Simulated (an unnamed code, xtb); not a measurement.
One start relaxed at several levels (xtb for GFN2-xTB, else the unnamed code in def2-SVP; the unnamed code runs restricted): Si(Vi)(OMe)3 (intended: SMILES C=C[Si](OC)(OC)OC), reference geometry (rough xTB geometry).

```xyz
21

C      1.2539    -1.0535    -2.3835
C      0.3605    -1.2390    -1.4249
Si     0.0943    -0.1246     0.0712
O     -1.4867     0.2851     0.2384
C     -2.2936     0.9703    -0.6787
O      1.0851     1.1318    -0.1943
C      1.4087     2.1804     0.6775
O      0.4979    -0.7736     1.5005
C     -0.1059    -1.8339     2.1880
H      1.9162    -0.2056    -2.3599
H      1.3618    -1.7310    -3.2173
H     -0.2854    -2.1085    -1.4935
H     -3.2802     1.0864    -0.2296
H     -1.8771     1.9553    -0.9054
H     -2.3811     0.4117    -1.6143
H      2.0199     1.8117     1.5027
H      0.5095     2.6448     1.0885
H      1.9718     2.9219     0.1076
H     -1.1412    -1.5887     2.4381
H      0.4636    -1.9965     3.1040
H     -0.0923    -2.7443     1.5849
```
Charge 0, spin multiplicity 1.

PBE started from a stationary point reached with GFN2-xTB; PBE0 started from a stationary point reached with GFN2-xTB. Bonds are judged by distance (1.2 times the sum of covalent radii, 1.32 for bridging hydrogen, 1.5 where pieces are held stiffly; atoms across a flat four-ring of two O, N, S or halogen bridges, and doubly bridged s-block atoms, are not joined).

| level | first stationary point | lowering from it (kcal/mol) | final structure | point group | C–C bonds (Å) | C–O bonds (Å) | C–Si bonds (Å) | lowest mode (cm⁻¹) | rough cost (core-s, shared machine) |
|---|---|---|---|---|---|---|---|---|---|
| GFN2-xTB | minimum | 0.0 | same bonds | C1 | 1.323 | 1.401 to 1.403 | 1.885 | 26 | - |
| PBE | minimum | 0.0 | same bonds | C1 | 1.349 | 1.414 to 1.417 | 1.862 | 41 | 500 (from a pre-relaxed start) |
| PBE0 | minimum | 0.0 | same bonds | C1 | 1.339 | 1.400 to 1.403 | 1.852 | 41 | 1000 (from a pre-relaxed start) |

GFN2-xTB: Another start of this set ends 1.47 kcal/mol lower at this level (same bonds; that end against this one: another conformation, C–O–Si–C torsions 63/71° against 57/71/163°; C1).
